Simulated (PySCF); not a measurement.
## MP2, SCS-MP2 and SOS-MP2 from spin components

System: F₂ (SMILES FF), singlet, at a GFN2-xTB geometry. Level: MP2/6-31G* in PySCF. Sums are taken with unrounded values, so a last digit can differ.

Input for PySCF:
```python
from pyscf import gto, scf, mp

mol = gto.Mole()
mol.atom = '''
    F    -0.00000000   -0.00000000   -0.70158239
    F     0.00000000    0.00000000    0.70158239
'''
mol.basis = '6-31g*'
mol.verbose = 4
mol.build()

mf = scf.RHF(mol)
mf.kernel()

pt = mp.MP2(mf, frozen=2)
pt.kernel()
print('E(MP2) = %.10f' % pt.e_tot)
mf.analyze()
```

It gave an SCF energy of -198.670720 Eh, a same-spin correlation energy of -0.095651 Eh and an opposite-spin one of -0.263065 Eh.

Q: Work out the MP2, SCS-MP2 (6/5 and 1/3) and SOS-MP2 (1.3 and 0) correlation and total energies.

A: MP2: -0.263065 + (-0.095651) = -0.358716 Eh, total -199.029436 Eh, as the program printed. SCS-MP2: 1.2 × (-0.263065) + (-0.095651)/3 = -0.347561 Eh, total -199.018282 Eh. SOS-MP2: 1.3 × (-0.263065) = -0.341984 Eh, total -199.012704 Eh. Opposite spins carry 73 % of the MP2 correlation; same-spin pairs are already kept apart by exchange.
